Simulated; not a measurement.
Values are calculated unless marked as measured or tabulated.
Isoelectronic series with 16 electrons, each ion in its NIST ground configuration. Code: a radial shooting solver on a logarithmic mesh with Libxc functionals. Model: Dirac Kohn-Sham, LDA (Slater exchange, Perdew-Wang correlation), spin-unpolarised, spherical densities, point nucleus; open shells fill j = l - 1/2 first. Total energies (hartree) and mean radii <r> (bohr):

S: configuration [Ne] 3s2 3p4; E (hartree) -397.83512; 3p3/2 2.076; 3p1/2 2.066; 3s1/2 1.694
Cr8+: configuration [Ne] 3s2 3p4; E (hartree) -1026.11219; 3p3/2 0.8313; 3p1/2 0.8258; 3s1/2 0.8166
Ge16+: configuration [Ne] 3s2 3p4; E (hartree) -1964.18675; 3p3/2 0.5359; 3p1/2 0.5300; 3s1/2 0.5418
Zr24+: configuration [Ne] 3s2 3p4; E (hartree) -3221.02755; 3p3/2 0.3964; 3p1/2 0.3896; 3s1/2 0.4044
Cd32+: configuration [Ne] 3s2 3p4; E (hartree) -4809.73814; 3p3/2 0.3143; 3p1/2 0.3066; 3s1/2 0.3210
Ba40+: configuration [Ne] 3s2 3p4; E (hartree) -6748.0906; 3p3/2 0.2600; 3p1/2 0.2512; 3s1/2 0.2647
Gd48+: configuration [Ne] 3s2 3p4; E (hartree) -9059.7596; 3p3/2 0.2213; 3p1/2 0.2113; 3s1/2 0.2238
Hf56+: configuration [Ne] 3s2 3p4; E (hartree) -11776.2735; 3p3/2 0.1923; 3p1/2 0.1810; 3s1/2 0.1925
Hg64+: configuration [Ne] 3s2 3p4; E (hartree) -14940.1243; 3p3/2 0.1697; 3p1/2 0.1570; 3s1/2 0.1676
Ra72+: configuration [Ne] 3s2 3p4; E (hartree) -18609.9363; 3p3/2 0.1515; 3p1/2 0.1373; 3s1/2 0.1471
Cm80+: configuration [Ne] 3s2 3p4; E (hartree) -22869.6151; 3p3/2 0.1365; 3p1/2 0.1206; 3s1/2 0.1297
Rf88+: configuration [Ne] 3s2 3p4; E (hartree) -27845.9973; 3p3/2 0.1240; 3p1/2 0.1061; 3s1/2 0.1146

Cost: 12 timed runs behind this needed 0.04 to 0.05 s of wall time each (median 0.04 s), on one thread (processor not recorded).
